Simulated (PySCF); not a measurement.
PBE against PBE0 for molecules with a metal or metalloid centre: HOMO–LUMO gap of the Kohn–Sham levels.

Values in eV, from PySCF. Where two bases are given, the first is that of PBE. PBE0 is a level with its own limits.

```csv
system,basis,PBE,PBE0,PBE − PBE0
Ga(F)(OSiH3)2 singlet,def2-TZVP,4.83,7.26,-2.43
Al(Vi)2(NMe2) singlet,def2-SVP,3.00,5.06,-2.06
Al(Me)2(NH2) singlet,def2-TZVP,5.38,7.50,-2.12
In(Me)3(SH2) singlet,def2-TZVP,4.31,6.46,-2.14
Ge(CF3)(F)3 singlet,def2-TZVP,6.78,9.58,-2.80
Sn(F)2(Me)(Et) singlet,def2-TZVP,5.48,7.69,-2.21
C[Si](O)(O)[SiH2][SiH3] singlet,def2-TZVP,5.56,7.57,-2.01
C[Si](O)(O)C#CB(O)O singlet,def2-TZVP,5.12,7.27,-2.16
Si(F)2(Cl)(NH2) singlet,def2-TZVP,6.42,8.86,-2.44
C[SiH2]CC[SiH2]N singlet,def2-SVP,5.63,7.89,-2.26
In(Me)2(NEtMe) singlet,def2-SVP,2.89,4.73,-1.84
N[SiH2]c1ccc([SiH3])cc1 singlet,def2-SVP,3.94,6.15,-2.21
In(Cl)(I)2 singlet,def2-TZVP,3.02,4.91,-1.89
Si(Me)(OMe)2(SH) singlet,def2-SVP,5.92,8.15,-2.23
Cd(OH)(SiH3) singlet,def2-TZVP,4.52,6.77,-2.25
F[Si](F)(F)[SiH2][Si](Cl)(Cl)Cl singlet,def2-TZVP,5.46,7.48,-2.02
Si(Cl)(Br)2(OH) singlet,def2-TZVP,5.61,7.86,-2.25
Ga(Me)(Et)(Vi) singlet,def2-SVP,3.88,5.93,-2.05
Mg(Cl)(OSiH3) singlet,def2-TZVP,4.39,6.57,-2.17
O[Si](O)(O)S[SiH](F)F singlet,def2-TZVP,5.83,8.03,-2.20
Zn(H)2 singlet,def2-TZVP,5.45,7.33,-1.87
Si(Me)(OMe)2(NH2) singlet,def2-SVP,6.42,8.86,-2.44
Si(H)(OH)2(SMe) singlet,def2-TZVP,5.05,7.19,-2.14
[GeH3][O][SiH2][O][GeH3] singlet,def2-TZVP,5.77,8.05,-2.28
```

The mean difference from PBE0 is -2.19 eV (median -2.19) and the mean absolute one 2.19 eV (median 2.19); PBE lies above in 0 and below in 24 of 24 cases. It is closest for In(Me)2(NEtMe) singlet (-1.84), Zn(H)2 singlet (-1.87), In(Cl)(I)2 singlet (-1.89) and furthest off for Ge(CF3)(F)3 singlet (-2.80), Si(Me)(OMe)2(NH2) singlet (-2.44), Si(F)2(Cl)(NH2) singlet (-2.44).
